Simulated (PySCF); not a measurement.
**Electric field gradients and quadrupole coupling constants**

Species: C5H11NSi2.
Geometry (GFN2-xTB, Å), atoms numbered from 1 in this order:
```
atom  x, y, z in Å
C1     2.0057   -0.9817    1.0890
C2     2.3063   -0.5017   -0.1084
Si3    1.1644    0.5906   -1.1350
N4    -0.3805    0.7625   -0.3173
Si5   -0.8458    2.0084    0.8189
C6    -1.2511   -0.2665   -0.4581
C7    -2.3593   -0.8868   -0.1693
C8    -1.4662   -1.5502   -1.1883
H9     2.6769   -1.6110    1.6544
H10    1.0586   -0.7637    1.5578
H11    3.2689   -0.7524   -0.5389
H12    0.8977   -0.0163   -2.4400
H13    1.6959    1.9483   -1.2598
H14    0.2052    3.0161    0.7402
H15   -2.1504    2.5218    0.4002
H16   -0.9335    1.4293    2.1629
H17   -3.2759   -0.9722    0.3563
H18   -0.8879   -2.4305   -0.9158
H19   -1.7388   -1.5348   -2.2412
```

Field gradients from the PBE0/pcSseg-1 density (PySCF, non-relativistic), principal values in atomic units, ordered |Vxx| ≤ |Vyy| ≤ |Vzz|:

| atom | Vxx | Vyy | Vzz |
| --- | --- | --- | --- |
| N4 | 0.0922 | 0.5401 | -0.6323 |

Q: Find the asymmetry η = (Vxx − Vyy)/Vzz and the couplings χ = eQV/h (234.96 MHz × Q in barn × V in au), with Q(14N) = 0.02044 b.

A: 
| atom | environment | nucleus | η | χzz (MHz) | χxx (MHz) | χyy (MHz) |
| --- | --- | --- | --- | --- | --- | --- |
| N4 | nitrogen bridging silicon atoms | 14N | 0.71 | -3.037 | 0.443 | 2.594 |

Q: What is Vzz at N4 in SI units (1 au = 9.71736 × 10²¹ V/m²)?

A: -0.6323 au = -6.145 × 10²¹ V/m².

Q: And the gradient at the other heavy atoms, for which no coupling is worked out here?

A: 
```csv
atom,environment,Vzz (au),η
C1,terminal =CH2 carbon,0.388,0.31
C2,alkene CH carbon,0.349,0.35
Si3,SiH2 silicon,0.485,0.22
Si5,SiH3 silicon,0.469,0.06
C6,vinylic carbon bearing nitrogen,-0.353,0.22
C7,alkene CH carbon,-0.149,0.66
C8,allylic carbon,0.202,0.05
```

Q: What couplings would deuterons (Q(2H) = 0.00286 b) have in place of the hydrogens, at this geometry?

A: 
```
atom  bonded to  bond length (Å)  Vzz (au)     η  χzz (kHz)
  H9         C1            1.080    0.3304  0.03        222
 H10         C1            1.079    0.3289  0.04        221
 H11         C2            1.084    0.3263  0.04        219
 H12        Si3            1.464    0.1602  0.03        108
 H13        Si3            1.463    0.1604  0.05        108
 H14        Si5            1.458    0.1635  0.05        110
 H15        Si5            1.463    0.1605  0.03        108
 H16        Si5            1.466    0.1589  0.03        107
 H17         C7            1.060    0.3788  0.04        255
 H18         C8            1.088    0.3159  0.08        212
 H19         C8            1.088    0.3163  0.08        213
```

Geometry: GFN2-xTB, one conformer, isolated molecule. GFN2-xTB bond lengths can be off by several hundredths of an ångström, more for odd bonds, and the gradients follow them. A larger basis could move these couplings by a tenth or more.

Timing: the PBE0/pcSseg-1 NMR shielding run behind this (19 atoms in its input) needed 65 s of wall time on one thread of Arm Neoverse V1, with a peak memory of 0.9 GiB. The host was shared with other jobs.
